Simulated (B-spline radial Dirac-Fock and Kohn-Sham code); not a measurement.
**Conversion-electron coefficients: No, 443 keV**

Z = 102 (nobelium), transition energy 443 keV. Method: a Dirac-Hartree-Slater potential of the neutral atom with a Latter tail (no hole, which puts coefficients of high multipoles low close above an edge), finite nucleus with surface currents. Computed with a radial atomic solver. Subshells that would emit electrons below 1 keV are left out.

Input file task.json (cfg lists n, l and occupation; rrms is the nuclear radius in fm):

```json
{"items": [{
  "Z": 102,
  "q": 0,
  "cfg": [[1, 0, 2], [2, 0, 2], [2, 1, 6], [3, 0, 2], [3, 1, 6], [3, 2, 10], [4, 0, 2], [4, 1, 6], [4, 2, 10], [4, 3, 14], [5, 0, 2], [5, 1, 6], [5, 2, 10], [5, 3, 14], [6, 0, 2], [6, 1, 6], [7, 0, 2]],
  "A": 259,
  "rrms": 5.8989,
  "do": "conversion",
  "gamma": [443.0],
  "edges": {"K": 150010.3, "L1": 29276.55, "L2": 28426.04, "L3": 21881.19, "M1": 7650.23, "M2": 7241.51, "M3": 5689.01, "M4": 5036.75, "M5": 4742.06, "N1": 2070.21, "N2": 1875.64, "N3": 1448.15, "N4": 1138.58, "N5": 1063.13, "N6": 653.8, "N7": 632.38, "O1": 482.14, "O2": 399.7, "O3": 286.39, "O4": 164.84, "O5": 148.08, "P1": 68.39}
}]}
```

Run with: `python xray2_run.py task.json out`

```
subshell  electron energy (keV)        E1        E2      E5        M3       M4
       K                 292.99    0.0182    0.0500   0.569      2.49     4.38
      L1                 413.72   0.00271    0.0134   0.897      1.02     2.76
      L2                 414.57  0.000822    0.0290    4.55     0.260    0.885
      L3                 421.12  0.000350   0.00639   0.575     0.238     1.55
      M1                 435.35  0.000639   0.00352   0.297     0.281    0.812
      M2                 435.76  0.000215   0.00807    1.43    0.0774    0.274
      M3                 437.31  9.83e-05   0.00192   0.185    0.0766    0.523
      M4                 437.96  2.69e-06  3.25e-05  0.0625   0.00160   0.0139
      M5                 438.26  2.86e-06  1.22e-05  0.0184  0.000267  0.00744
   total                           0.0234     0.117    9.38      4.61     11.9
```

**Question.** For a pure E5 transition, what fraction of decays emits a photon?

**Answer.** 1/(1 + α) = 0.0964 with the total α = 9.38; the total includes the outer subshells that are not listed.
